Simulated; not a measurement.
`[OH][Al]([F])[F]`. Total charge 0; spin multiplicity 1.

```xyz
5

O     0.080    0.929   -0.820
Al    0.161   -0.373    0.229
F     1.524   -1.271    0.274
F    -1.080   -0.782    1.217
H    -0.684    1.498   -0.900
```

(1) What are the harmonic wavenumbers in cm⁻¹ at PBE0-D4/def2-TZVP (finite differences of forces, unscaled)? (Estimate.)

(2) Is this a minimum?

(3) Give the ideal-gas thermochemistry at 298.15 K and 1 bar (rigid rotor, harmonic oscillator; point group Cs, symmetry number 1).

(4) And at 400, 500, 600, 800 and 1000 K?

Results:

(1) The program gave: 231, 248, 294, 353, 628, 704, 941, 973, 3968.

(2) Yes, all 9 modes are real.

(3) Zero-point energy 49.9 kJ/mol; H(298) − E = 65.4 kJ/mol; entropy 299.2 J/(mol·K), of which translation 163.8, rotation 105.4, vibration 29.9; G(298) − E = -23.8 kJ/mol.

(4) 
```json
{"T (K)": "400", "H − E (kJ/mol)": "73.3", "S (J/mol/K)": "321.8", "G − E (kJ/mol)": "-55.5"}
{"T (K)": "500", "H − E (kJ/mol)": "81.6", "S (J/mol/K)": "340.5", "G − E (kJ/mol)": "-88.6"}
{"T (K)": "600", "H − E (kJ/mol)": "90.5", "S (J/mol/K)": "356.5", "G − E (kJ/mol)": "-123.5"}
{"T (K)": "800", "H − E (kJ/mol)": "108.9", "S (J/mol/K)": "383.0", "G − E (kJ/mol)": "-197.5"}
{"T (K)": "1000", "H − E (kJ/mol)": "127.9", "S (J/mol/K)": "404.2", "G − E (kJ/mol)": "-276.3"}
```

Wall times of runs on this molecule (5 atoms): PBE0-D4/def2-TZVP relaxation, 12 s; PBE0-D4/def2-TZVP vibrational analysis, 28 s. They ran on 2 threads of AMD EPYC 7R13. The hosts were shared, and the program was a development build.
